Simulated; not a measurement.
Results at the PBE0-D4/def2-TZVP geometry: HOMO–LUMO gap (PBE/def2-TZVPP) 3.95 eV; HOMO energy (PBE0/def2-TZVPP) -7.76 eV; HOMO–LUMO gap (ωB97M-V/def2-TZVPP) 10.30 eV.

Each molecule was computed in one conformer, which needn't be the lowest.

Q: Which molecule gave them?
A. `B[SiH2]SC#N`
B. `[Se]=C1CC1`
C. `[CH3][Al]([OH])[C](=N)Cl`
D. `BC(F)CCl`

A: C. The others give `BC(F)CCl`: 3.94, -8.53, 10.64; `B[SiH2]SC#N`: 4.26, -8.02, 10.03; `[Se]=C1CC1`: 1.67, -6.03, 7.85.

Wall-clock times of runs on species here: PBE0-D4/def2-TZVP vibrational analysis (4 runs), 64 s to 3.8 min each. They ran on 2 to 4 threads of Arm Neoverse V1 or Intel Xeon Platinum 8375C (where recorded). Some shared hosts; development build.
